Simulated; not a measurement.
One change: `C=C[SiH](O)O` becomes `O[SiH](O)/C=C/[SiH3]`.

PBE0-D4/def2-TZVP geometries, multiplicity 1. Each molecule was computed in one conformer, which needn't be the lowest.

| property | `C=C[SiH](O)O` |
| --- | --- |
| size of the dipole moment (PBE/def2-TZVPP) / D | 0.97 |
| LUMO energy (ωB97M-V/def2-TZVPP) / eV | 1.46 |
| LUMO energy (B3LYP/def2-TZVPP) / eV | -0.79 |
| HOMO–LUMO gap (ωB97M-V/def2-TZVPP) / eV | 11.76 |
| LUMO energy (PBE/def2-TZVPP) / eV | -1.56 |
| HOMO–LUMO gap (B3LYP/def2-TZVPP) / eV | 7.00 |

(1) What does the change do to each property? (Estimate.)

Answers

(1) The calculation gave: 
```json
{"property": "size of the dipole moment (PBE/def2-TZVPP) / D", "`O[SiH](O)/C=C/[SiH3]`": "2.37", "shift": "1.40"}
{"property": "LUMO energy (ωB97M-V/def2-TZVPP) / eV", "`O[SiH](O)/C=C/[SiH3]`": "1.05", "shift": "-0.41"}
{"property": "LUMO energy (B3LYP/def2-TZVPP) / eV", "`O[SiH](O)/C=C/[SiH3]`": "-1.16", "shift": "-0.37"}
{"property": "HOMO–LUMO gap (ωB97M-V/def2-TZVPP) / eV", "`O[SiH](O)/C=C/[SiH3]`": "11.26", "shift": "-0.50"}
{"property": "LUMO energy (PBE/def2-TZVPP) / eV", "`O[SiH](O)/C=C/[SiH3]`": "-1.94", "shift": "-0.38"}
{"property": "HOMO–LUMO gap (B3LYP/def2-TZVPP) / eV", "`O[SiH](O)/C=C/[SiH3]`": "6.62", "shift": "-0.38"}
```

Dipoles are sizes alone; their direction can turn.

B3LYP here is the variant with VWN-RPA as its local correlation; programs differ in this.

Positive LUMOs are unbound, so they and the gaps depend on the basis.

Wall times of runs on species here (11 atoms): B97M-V/def2-TZVPP single point, 7.5 s; PBE0-D4/def2-TZVP vibrational analysis, 2.1 min. They ran on 4 threads of Arm Neoverse V2. The hosts were shared with other jobs. The program was a development build.
